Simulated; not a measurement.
Calculated with an electronic-structure code (gas phase, PBE0-D4/def2-TZVP geometries, no zero-point term in ΔE). CBS: MP2 limit from def2 TZ/QZ plus the TZ coupled-cluster correction, frozen cores. Functionals use def2-TZVPP. Each species was taken in one conformer, which may not be the lowest.

`C[SiH2][SiH2]O` + `N=CCCl` → `C/N=C\CCl` + `O[SiH2][SiH3]`  (substitution at a C–Si bond)

```json
{"species": "`C[SiH2][SiH2]O`", "r2SCAN-D4 energy (Eh)": "-697.12649"}
{"species": "`N=CCCl`", "r2SCAN-D4 energy (Eh)": "-593.50642"}
{"species": "`C/N=C\\CCl`", "r2SCAN-D4 energy (Eh)": "-632.79754"}
{"species": "`O[SiH2][SiH3]`", "r2SCAN-D4 energy (Eh)": "-657.80754"}
```

Q: Work out ΔE.

A: ΔE = (-632.79754) + (-657.80754) − (-697.12649) − (-593.50642) = 0.02783 Eh = +73.1 kJ/mol. CCSD(T)/CBS gives +73.1 kJ/mol.

Largest T1 diagnostic among the species: 0.012.

In def2-TZVPP, CCSD(T) changes the Hartree–Fock value by +5.8 kJ/mol (the triples alone add +0.1 kJ/mol) and MP2 changes it by +9.0 kJ/mol.

Wall-clock times of runs on species here (8 to 12 atoms): PBE0-D4/def2-TZVPP single point (4 runs), 2.6 to 2.9 s each; PBE0-D4/def2-TZVP vibrational analysis (3 runs), 80 s to 2.2 min each. They ran on 2 to 4 threads of AMD EPYC 7R13 or Arm Neoverse V1. The hosts were shared, and the program was a development build.
